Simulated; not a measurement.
Born–Oppenheimer molecular dynamics of BClF2H2O (7 atoms, charge 0, multiplicity 1). It starts at the highest image of a converged band. Of that band: Neighbouring images differ by up to 1.3 eV, so the band resolves the path poorly. A vibrational analysis at the climbing image gives one clearly imaginary mode, 1606i cm⁻¹: a first-order saddle point.

Method: RHF/def2-SVP.

* ensemble: NVE (velocity Verlet)
* time step: 0.5 fs
* steps asked: 200
* starting velocities drawn for: 100 K
* seed: 7812

Frames 0.5 fs apart, positions in Å, forces in eV/Å.

Velocities at 15 fs (Å/ps):

```
B 1.99 -13.60 -5.26
F -0.23 4.64 2.87
Cl -0.18 -0.33 1.05
F -2.14 1.90 0.67
O 1.10 0.37 -4.14
H 9.62 6.64 -18.53
H 2.38 21.49 36.96
```

```xyz
7
Properties=species:S:1:pos:R:3:forces:R:3 time_fs=15 energy_less_start_eV=-0.233 T=461
B 0.120 -0.357 -0.059 -0.24 -1.44 -1.06
F 0.097 0.151 1.478 -0.14 1.69 1.47
Cl 1.544 0.390 -0.844 0.01 0.25 -0.09
F -1.091 -0.076 -0.557 0.51 -0.04 0.24
O 0.320 -1.680 0.450 -0.32 -0.55 -0.87
H -0.268 -2.356 0.135 0.17 0.25 -0.07
H 0.206 -0.740 1.737 0.02 -0.17 0.37
7
Properties=species:S:1:pos:R:3:forces:R:3 time_fs=15.5 energy_less_start_eV=-0.260 T=502
B 0.121 -0.364 -0.062 -0.30 -1.30 -1.06
F 0.097 0.154 1.480 -0.14 1.68 1.48
Cl 1.544 0.390 -0.844 0.00 0.24 -0.09
F -1.092 -0.075 -0.557 0.59 -0.09 0.27
O 0.320 -1.680 0.448 -0.23 -0.51 -0.83
H -0.263 -2.352 0.126 0.07 0.11 -0.10
H 0.208 -0.730 1.756 0.02 -0.14 0.34
7
Properties=species:S:1:pos:R:3:forces:R:3 time_fs=16 energy_less_start_eV=-0.286 T=543
B 0.122 -0.372 -0.065 -0.36 -1.13 -1.06
F 0.097 0.157 1.482 -0.13 1.62 1.51
Cl 1.544 0.390 -0.843 -0.01 0.23 -0.09
F -1.093 -0.074 -0.557 0.66 -0.14 0.29
O 0.321 -1.680 0.446 -0.14 -0.47 -0.78
H -0.258 -2.349 0.116 -0.04 -0.04 -0.15
H 0.209 -0.720 1.776 0.01 -0.06 0.29
7
Properties=species:S:1:pos:R:3:forces:R:3 time_fs=16.5 energy_less_start_eV=-0.311 T=582
B 0.123 -0.379 -0.068 -0.41 -0.95 -1.06
F 0.097 0.159 1.484 -0.12 1.51 1.54
Cl 1.544 0.390 -0.843 -0.01 0.22 -0.09
F -1.094 -0.073 -0.556 0.74 -0.19 0.30
O 0.321 -1.680 0.444 -0.05 -0.44 -0.73
H -0.253 -2.345 0.106 -0.14 -0.19 -0.19
H 0.210 -0.710 1.796 -0.01 0.04 0.23
7
Properties=species:S:1:pos:R:3:forces:R:3 time_fs=17 energy_less_start_eV=-0.336 T=619
B 0.124 -0.387 -0.072 -0.45 -0.76 -1.05
F 0.097 0.162 1.486 -0.10 1.39 1.59
Cl 1.544 0.389 -0.842 -0.02 0.20 -0.10
F -1.095 -0.072 -0.556 0.80 -0.25 0.31
O 0.322 -1.680 0.441 0.01 -0.45 -0.68
H -0.248 -2.341 0.096 -0.21 -0.31 -0.22
H 0.211 -0.699 1.817 -0.02 0.17 0.15
7
Properties=species:S:1:pos:R:3:forces:R:3 time_fs=17.5 energy_less_start_eV=-0.359 T=655
B 0.124 -0.395 -0.075 -0.49 -0.55 -1.05
F 0.097 0.166 1.488 -0.08 1.25 1.64
Cl 1.543 0.389 -0.842 -0.03 0.19 -0.10
F -1.095 -0.071 -0.555 0.86 -0.30 0.32
O 0.322 -1.680 0.439 0.03 -0.51 -0.65
H -0.244 -2.339 0.085 -0.25 -0.38 -0.23
H 0.213 -0.689 1.838 -0.04 0.30 0.06
7
Properties=species:S:1:pos:R:3:forces:R:3 time_fs=18 energy_less_start_eV=-0.381 T=689
B 0.125 -0.403 -0.079 -0.52 -0.33 -1.05
F 0.096 0.169 1.490 -0.06 1.12 1.69
Cl 1.543 0.389 -0.841 -0.05 0.17 -0.10
F -1.096 -0.070 -0.555 0.92 -0.35 0.33
O 0.323 -1.680 0.436 0.01 -0.63 -0.64
H -0.240 -2.337 0.073 -0.24 -0.40 -0.21
H 0.214 -0.677 1.860 -0.06 0.41 -0.02
7
Properties=species:S:1:pos:R:3:forces:R:3 time_fs=18.5 energy_less_start_eV=-0.402 T=722
B 0.125 -0.411 -0.084 -0.54 -0.10 -1.05
F 0.096 0.172 1.493 -0.05 1.03 1.73
Cl 1.543 0.389 -0.841 -0.06 0.15 -0.10
F -1.096 -0.070 -0.554 0.96 -0.40 0.33
O 0.323 -1.681 0.433 -0.05 -0.80 -0.66
H -0.237 -2.336 0.061 -0.19 -0.37 -0.15
H 0.215 -0.665 1.881 -0.07 0.50 -0.10
7
Properties=species:S:1:pos:R:3:forces:R:3 time_fs=19 energy_less_start_eV=-0.422 T=753
B 0.126 -0.419 -0.088 -0.55 0.12 -1.06
F 0.096 0.176 1.496 -0.05 0.97 1.75
Cl 1.543 0.389 -0.840 -0.08 0.13 -0.10
F -1.097 -0.069 -0.553 1.00 -0.45 0.33
O 0.324 -1.681 0.430 -0.15 -1.02 -0.70
H -0.234 -2.337 0.049 -0.10 -0.29 -0.07
H 0.215 -0.652 1.903 -0.08 0.53 -0.15
7
Properties=species:S:1:pos:R:3:forces:R:3 time_fs=19.5 energy_less_start_eV=-0.442 T=783
B 0.126 -0.427 -0.093 -0.56 0.35 -1.07
F 0.096 0.180 1.499 -0.05 0.96 1.75
Cl 1.543 0.389 -0.840 -0.09 0.11 -0.10
F -1.097 -0.068 -0.553 1.03 -0.50 0.33
O 0.324 -1.682 0.427 -0.26 -1.26 -0.76
H -0.232 -2.337 0.036 0.00 -0.19 0.02
H 0.216 -0.637 1.923 -0.08 0.52 -0.17
7
Properties=species:S:1:pos:R:3:forces:R:3 time_fs=20 energy_less_start_eV=-0.460 T=811
B 0.126 -0.435 -0.097 -0.56 0.57 -1.08
F 0.096 0.184 1.503 -0.06 1.00 1.72
Cl 1.543 0.389 -0.839 -0.11 0.09 -0.10
F -1.097 -0.068 -0.552 1.06 -0.54 0.32
O 0.324 -1.682 0.424 -0.38 -1.50 -0.81
H -0.230 -2.339 0.024 0.11 -0.08 0.12
H 0.216 -0.621 1.944 -0.07 0.45 -0.17
7
Properties=species:S:1:pos:R:3:forces:R:3 time_fs=20.5 energy_less_start_eV=-0.476 T=837
B 0.126 -0.443 -0.102 -0.55 0.78 -1.09
F 0.095 0.188 1.506 -0.07 1.08 1.66
Cl 1.543 0.389 -0.839 -0.13 0.07 -0.10
F -1.097 -0.067 -0.551 1.07 -0.58 0.31
O 0.325 -1.683 0.421 -0.48 -1.71 -0.86
H -0.227 -2.340 0.012 0.20 0.01 0.22
H 0.217 -0.604 1.964 -0.05 0.34 -0.14
```

Of the whole run (100 fs, mean temperature of the second half 1658 K): The conserved energy stayed within 0.047 meV per atom of its start (net change -0.032 meV per atom), so the integration is sound. The kinetic energy rose, since the run started high on the potential surface and went downhill. It ends in pieces (BClFHO + FH), so much of that is their flight and rotation, not heat. A run of 0.1 ps of so small a system gives no equilibrium averages. The orbitals stay closed-shell, which can raise the energy where a bond breaks towards radicals; this wasn't checked here.

The run took 3.4 min on 1 thread of Arm Neoverse V2, on a shared host, peak memory 0.15 GiB.
